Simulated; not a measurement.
A structure relaxed at PBE-D4/def2-TZVP, charge 0, singlet:

```csv
atom,x (Å),y (Å),z (Å)
Ag1,-0.1670,0.7228,0.1658
C2,0.2727,-1.0965,-0.2549
O3,0.5195,-2.1818,-0.5033
F4,-0.6253,2.5556,0.5925
```

**Question.** Give its formula, name or SMILES and point group.

**Answer.** Ag(CO)F (AgCOF). Point group C∞v (tolerance 0.1 Å).

**Question.** Summarise the bond lengths by kind (pairs closer than 1.2 times the sum of covalent radii, bridged metal pairs left out).

**Answer.** 1 × Ag–C 1.92 Å; 1 × C–O 1.14 Å; 1 × Ag–F 1.94 Å. The metal has 2 neighbours: C 1.92 Å, F 1.94 Å.

In the def2 sets Ag takes a core potential; there is no spin–orbit coupling.

Cost: the PBE-D4/def2-TZVP relaxation behind this (4 atoms in its input) took 4.1 s on 4 threads of Arm Neoverse V1. The host was shared, and the program was a development build.
